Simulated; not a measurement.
Input:

Input:
```yaml
crystal:
  periodic: [false, false, false]
  atoms:
    - {symbol: Al, position_ang: [-0.00000000, -0.00000000, -0.11870982]}
    - {symbol: H, position_ang: [0.00000000, 0.00000000, 1.54322771]}
basis:
  gaussian:
    orbitals: def2-TZVP
hamiltonian:
  xc: b3lyp
  dispersion: d3bj
phonons: {temperatures: {t_min: 298.15, t_max: 298.15, t_step: 100}}
```

What final total energy does it print?

-243.00687 Eh (B3LYP-D3(BJ)/def2-TZVP). The basis has 43 functions.
